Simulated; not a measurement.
A set of 12 reactions (ligand exchange), with CCSD(T)/CBS values in kJ/mol:

```
                                                                             reaction      ΔE
                 `[NH2][Zn][AlH][F]` + `O[SiH3]` → `[F][AlH][O][SiH3]` + `[NH2][ZnH]`  -130.9
                      `F[SiH](F)[SiH3]` + `C=C[SiH2]S` → `C=C[SiH2]S[SiH](F)F` + SiH₄   -86.6
             `O[SiH](F)[S][GeH3]` + `[SiH3][SeH]` → `[SiH3][Se][GeH3]` + `O[SiH](F)S`   -13.2
`[OH][GeH2][C]#C[SiH](O)F` + `C[SiH](O)O` → `C[SiH](O)[O][GeH2][OH]` + `C#C[SiH](O)F`   -42.4
       `OC(F)B([SiH3])Cl` + `[OH][Sc]([F])[F]` → `[F][Sc]([F])[O][SiH3]` + `OC(F)BCl`  -124.8
                                 `BC(F)F` + `[OH][AlH][OH]` → `B[O][AlH][OH]` + `FCF`  -164.9
                         `C[SiH2][SiH](O)O` + `OC(F)F` → `C[SiH2]OC(F)F` + `O[SiH2]O`  -103.3
                                    `BC(C)Br` + `C[SiH](F)P` → `BP[SiH](C)F` + `CCBr`   -20.7
        `CO[SiH2]S[SiH2]O` + `F[Si](S)(Cl)Cl` → `O[SiH2]S[Si](F)(Cl)Cl` + `CO[SiH2]S`    11.0
                                     `C[SiH2]SCF` + `B[SeH]` → `B[Se][SiH2]C` + `FCS`    -1.7
                                                        `OBO` + `BCS` → `BCSBO` + H₂O    29.1
       `CO[SiH](N)O[SiH3]` + `C[NH][AlH][OH]` → `C[NH][AlH][O][SiH3]` + `CO[SiH](N)O`    -6.8
```

Calculated with an electronic-structure code (gas phase, PBE0-D4/def2-TZVP geometries, no zero-point term in ΔE). CCSD(T)/CBS adds triple-zeta CCSD(T) − MP2 to the extrapolated MP2 energy (def2 sets, frozen cores). This one scheme is used for every species. Functionals use def2-TZVPP. B3LYP here is the variant with VWN-RPA as its local correlation; programs differ in this. For Br, Ge, Sc, Se outer-core shells are correlated without core-valence functions, which leaves a few kJ/mol of doubt a bond. Scalar relativity is left out up to krypton. Each species was taken in one conformer, which may not be the lowest. Close contacts that the SMILES don't draw, and that count in the energies: Br···B 2.28 Å in `BC(C)Br`; S···B 2.14 Å in `BCSBO`.

Q: Give the mean, mean absolute and largest difference (level minus CCSD(T)/CBS, kJ/mol) for: PBE0-D4, B3LYP-D4, B2PLYP, PBE, r2SCAN, PBE0, B3LYP, MP2/def2-TZVPP, SCS-MP2/def2-TZVPP, CCSD(T)/def2-TZVPP, MP2/def2-QZVPP, SCS-MP2/def2-QZVPP, HF/CBS(def2), MP2/CBS(def2). (An estimate is asked.)

A: The calculation gave: 
```tsv
level	mean	mean absolute	largest
PBE0-D4	4.3	5.7	19.1
B3LYP-D4	1.1	3.0	11.7
B2PLYP	-0.1	3.9	13.8
PBE	7.7	9.8	25.2
r2SCAN	0.8	2.1	6.5
PBE0	5.1	6.4	17.6
B3LYP	2.5	5.5	22.9
MP2/def2-TZVPP	-3.4	4.5	-12.5
SCS-MP2/def2-TZVPP	-2.9	4.8	-12.7
CCSD(T)/def2-TZVPP	0.1	1.7	-5.0
MP2/def2-QZVPP	-3.7	4.5	-10.3
SCS-MP2/def2-QZVPP	-3.2	4.6	-11.5
HF/CBS(def2)	-4.2	15.4	62.4
MP2/CBS(def2)	-3.5	4.2	-10.9
```

The largest T1 diagnostic in the set is 0.017, for `[OH][Sc]([F])[F]` (customary mark 0.02).

CCSD(T)/CBS is a level of theory with its own doubt, and the functionals carry their triple-zeta basis error, so these figures describe this set and don't rank the functionals.

Wall times of runs on species here (3 to 15 atoms): PBE0-D4/def2-TZVPP single point (48 runs), 0.2 to 10 s each on 2 to 4 threads, plus one NVIDIA H100 GPU for 7 of the runs; B3LYP-D4/def2-TZVPP single point (48 runs), 0.25 to 15 s each on 2 to 4 threads, plus one NVIDIA H100 GPU for 7 of the runs; MP2/def2-QZVPP single point (37 runs), 2.5 to 39 s each on 2 to 4 threads, plus one NVIDIA H100 GPU for 7 of the runs; PBE0-D4/def2-TZVP relaxation (48 runs), 0.8 s to 2.5 min each on 2 to 4 threads, plus one NVIDIA H100 GPU for 8 of the runs; CCSD(T)/def2-TZVPP single point (46 runs), 0.3 s to 7 min each on 2 to 4 threads, plus one NVIDIA H100 GPU for 10 of the runs; PBE0-D4/def2-TZVP vibrational analysis (32 runs), 0.8 s to 3.6 min each on 2 to 4 threads, plus one NVIDIA H100 GPU for one of the runs. They ran on various AMD EPYC, Arm Neoverse and Intel Xeon processors (where recorded). Some hosts and some GPUs were shared, so the times are rough. The program was a development build.
